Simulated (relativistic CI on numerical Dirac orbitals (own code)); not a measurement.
**Electric-dipole transitions in Bh⁵⁰⁺**

These numbers are calculated, not measured: Dirac-Coulomb-Breit CI, separate exchange-only KLI orbitals for each configuration, a model potential for QED, unscaled Slater integrals (own radial code, finite nucleus).

CI space (outside the closed core [Ar] 3d10): 4s2 4p6 4d10 4f11, 4s2 4p6 4d9 4f12, 4s2 4p6 4d10 4f10 5s, 4s2 4p6 4d8 4f13, 4s2 4p6 4d10 4f9 5s2, 4s2 4p5 4d10 4f12, 4s2 4p6 4d10 4f10 5p, 4s2 4p6 4d10 4f9 5s 5p, 4s2 4p6 4d9 4f11 5s, 4s2 4p6 4d10 4f10 5d, 4s2 4p4 4d10 4f13, 4s2 4p6 4d9 4f10 5s2, 4s2 4p6 4d10 4f9 5p2, 4s 4p6 4d10 4f12, 4s2 4p5 4d9 4f13, 4s2 4p6 4d10 4f10 6s, 4p6 4d10 4f13, 4s 4p6 4d9 4f13, 4s 4p5 4d10 4f13, 4s 4p6 4d10 4f11 5s, 4p6 4d10 4f12 5s, 4p6 4d10 4f12 5p. Levels of other configurations are missing.

```
λ vac (nm)                            Lower                           Upper   A (s⁻¹)  E lower (Ry)  E upper (Ry)
    2.2350   4s2 4p6 4d10 4f11 4I°_13/2 [7]  4s2 4p6 4d9 4f12 4H_11/2 [384]  3.44e+12        2.0723       42.8448
    2.2461    4s2 4p6 4d10 4f11 2H°_9/2 [8]   4s2 4p6 4d9 4f12 2G_7/2 [391]  2.99e+12        2.4596       43.0313
    2.2541   4s2 4p6 4d10 4f11 4F°_7/2 [10]   4s2 4p6 4d9 4f12 2G_7/2 [391]  2.18e+12        2.6038       43.0313
    2.2624   4s2 4p6 4d10 4f11 4G°_11/2 [9]  4s2 4p6 4d9 4f12 4H_11/2 [384]  2.25e+12        2.5665       42.8448
    2.3867   4s2 4p6 4d10 4f11 4I°_15/2 [1]  4s2 4p6 4d9 4f12 2I_13/2 [256]  3.78e+11        0.0000       38.1811
    2.5136   4s2 4p6 4d10 4f11 4I°_15/2 [1]  4s2 4p6 4d9 4f12 4H_13/2 [174]  6.87e+12        0.0000       36.2542
    2.5203   4s2 4p6 4d10 4f11 2H°_11/2 [3]   4s2 4p6 4d9 4f12 2G_9/2 [199]  4.87e+12        0.5806       36.7371
    2.5237   4s2 4p6 4d10 4f11 4I°_13/2 [7]  4s2 4p6 4d9 4f12 2I_13/2 [256]  8.98e+11        2.0723       38.1811
    2.5315   4s2 4p6 4d10 4f11 2H°_11/2 [3]   4s2 4p6 4d9 4f12 4G_9/2 [191]  6.38e+11        0.5806       36.5776
    2.5402    4s2 4p6 4d10 4f11 2H°_9/2 [8]   4s2 4p6 4d9 4f12 2G_7/2 [264]  2.60e+12        2.4596       38.3335
    2.5496   4s2 4p6 4d10 4f11 4I°_13/2 [7]  4s2 4p6 4d9 4f12 4H_11/2 [234]  3.75e+12        2.0723       37.8139
    2.5499   4s2 4p6 4d10 4f11 4G°_11/2 [9]   4s2 4p6 4d9 4f12 4F_9/2 [263]  3.94e+12        2.5665       38.3034
    2.5500   4s2 4p6 4d10 4f11 4G°_9/2 [13]   4s2 4p6 4d9 4f12 4F_7/2 [273]  3.67e+12        2.8633       38.5993
    2.5508    4s2 4p6 4d10 4f11 2F°_7/2 [6]   4s2 4p6 4d9 4f12 2D_5/2 [217]  4.18e+12        1.4806       37.2059
    2.5520    4s2 4p6 4d10 4f11 2G°_9/2 [2]   4s2 4p6 4d9 4f12 2F_7/2 [169]  4.88e+12        0.4038       36.1122
    2.5533  4s2 4p6 4d10 4f11 2K°_15/2 [11]  4s2 4p6 4d9 4f12 2K_15/2 [265]  8.59e+11        2.6703       38.3603
    2.5582   4s2 4p6 4d10 4f11 4F°_7/2 [10]   4s2 4p6 4d9 4f12 2F_5/2 [258]  2.45e+12        2.6038       38.2248
    2.5586  4s2 4p6 4d10 4f11 2I°_11/2 [17]   4s2 4p6 4d9 4f12 2H_9/2 [276]  1.46e+12        3.1822       38.7977
    2.5628   4s2 4p6 4d10 4f11 4D°_7/2 [20]   4s2 4p6 4d9 4f12 4P_5/2 [281]  5.09e+12        3.3212       38.8787
    2.5640    4s2 4p6 4d10 4f11 2D°_5/2 [5]   4s2 4p6 4d9 4f12 2P_3/2 [198]  3.78e+12        1.1924       36.7328
    2.5662  4s2 4p6 4d10 4f11 2K°_15/2 [11]  4s2 4p6 4d9 4f12 2I_13/2 [256]  3.55e+12        2.6703       38.1811
    2.5668    4s2 4p6 4d10 4f11 2H°_9/2 [8]   4s2 4p6 4d9 4f12 2H_9/2 [241]  8.65e+11        2.4596       37.9619
    2.5683   4s2 4p6 4d10 4f11 2D°_5/2 [14]   4s2 4p6 4d9 4f12 2P_3/2 [266]  3.27e+12        2.9244       38.4057
    2.5765  4s2 4p6 4d10 4f11 2I°_13/2 [16]  4s2 4p6 4d9 4f12 2I_11/2 [268]  2.14e+12        3.1113       38.4802
    2.5853   4s2 4p6 4d10 4f11 4G°_11/2 [9]  4s2 4p6 4d9 4f12 4H_11/2 [234]  9.64e+11        2.5665       37.8139
    2.5889    4s2 4p6 4d10 4f11 2G°_9/2 [2]   4s2 4p6 4d9 4f12 2G_9/2 [140]  3.73e+12        0.4038       35.6023
    2.5960  4s2 4p6 4d10 4f11 2L°_17/2 [18]  4s2 4p6 4d9 4f12 2K_15/2 [265]  2.83e+12        3.2582       38.3603
    2.5973    4s2 4p6 4d10 4f11 2F°_7/2 [6]   4s2 4p6 4d9 4f12 2F_7/2 [188]  1.73e+12        1.4806       36.5652
    2.5981    4s2 4p6 4d10 4f11 2F°_7/2 [6]   4s2 4p6 4d9 4f12 2F_7/2 [187]  8.92e+11        1.4806       36.5551
    2.6037  4s2 4p6 4d10 4f11 4I°_11/2 [24]   4s2 4p6 4d9 4f12 2G_9/2 [290]  1.89e+12        4.3644       39.3634
    2.6123    4s2 4p6 4d10 4f11 2P°_3/2 [4]   4s2 4p6 4d9 4f12 2P_3/2 [137]  2.54e+12        0.6675       35.5512
    2.6282   4s2 4p6 4d10 4f11 2H°_11/2 [3]  4s2 4p6 4d9 4f12 2H_11/2 [120]  3.03e+12        0.5806       35.2529
    2.6330  4s2 4p6 4d10 4f11 2K°_13/2 [30]  4s2 4p6 4d9 4f12 2H_11/2 [300]  1.49e+12        5.0257       39.6350
    2.6354   4s2 4p6 4d10 4f11 4I°_15/2 [1]  4s2 4p6 4d9 4f12 4I_15/2 [110]  2.51e+12        0.0000       34.5776
    2.6403  4s2 4p6 4d10 4f11 2L°_17/2 [18]  4s2 4p6 4d9 4f12 2L_17/2 [232]  1.01e+12        3.2582       37.7725
    2.6443  4s2 4p6 4d10 4f11 2L°_15/2 [31]  4s2 4p6 4d9 4f12 4K_13/2 [303]  1.51e+12        5.3221       39.7843
    2.6529   4s2 4p6 4d10 4f11 4F°_7/2 [10]   4s2 4p6 4d9 4f12 2F_7/2 [207]  1.04e+12        2.6038       36.9538
    2.6571  4s2 4p6 4d10 4f11 2I°_13/2 [16]  4s2 4p6 4d9 4f12 2I_13/2 [223]  1.91e+12        3.1113       37.4064
    2.6589   4s2 4p6 4d10 4f11 4I°_13/2 [7]  4s2 4p6 4d9 4f12 2I_13/2 [178]  7.91e+11        2.0723       36.3440
    2.6608   4s2 4p6 4d10 4f11 2H°_9/2 [22]   4s2 4p6 4d9 4f12 2H_9/2 [241]  1.37e+12        3.7135       37.9619
    2.6709    4s2 4p6 4d10 4f11 2H°_9/2 [8]   4s2 4p6 4d9 4f12 4G_9/2 [191]  1.01e+12        2.4596       36.5776
    2.6940    4s2 4p6 4d10 4f11 2P°_3/2 [4]   4s2 4p6 4d9 4f12 2D_5/2 [105]  1.34e+12        0.6675       34.4927
    2.6981  4s2 4p6 4d10 4f11 2K°_15/2 [11]  4s2 4p6 4d9 4f12 4K_15/2 [184]  5.45e+11        2.6703       36.4447
    2.7040    4s2 4p6 4d10 4f11 2D°_5/2 [5]   4s2 4p6 4d9 4f12 2F_7/2 [117]  1.05e+12        1.1924       34.8936
    2.7171    4s2 4p6 4d10 4f11 2G°_9/2 [2]   4s2 4p6 4d9 4f12 4G_11/2 [88]  5.81e+11        0.4038       33.9416
```

Terms are leading LS components. Brackets give the number of a level in order of energy, since labels repeat. The list gives strong lines, with weight on those to low levels, without lines whose two gauges differ by over a factor of 2.5, among the lowest 400 of 9886 levels, so that lines to higher ones, which can be the strongest, are missing. Levels whose partners in the same complex of configurations lie outside the list can be far off, and so can their lines. Rates are taken at the computed energies, electric ones in the length gauge.

At this charge energies of transitions that change n are usually good to better than 1 %, and those within a shell (Δn = 0) to a few per cent.

LS names give the leading component of a level, which can be under half, so a name can repeat, a term be missing and a line seem to break the LS rules.

Cost: the calculation behind this took 25 s of wall time on one thread (processor not recorded).
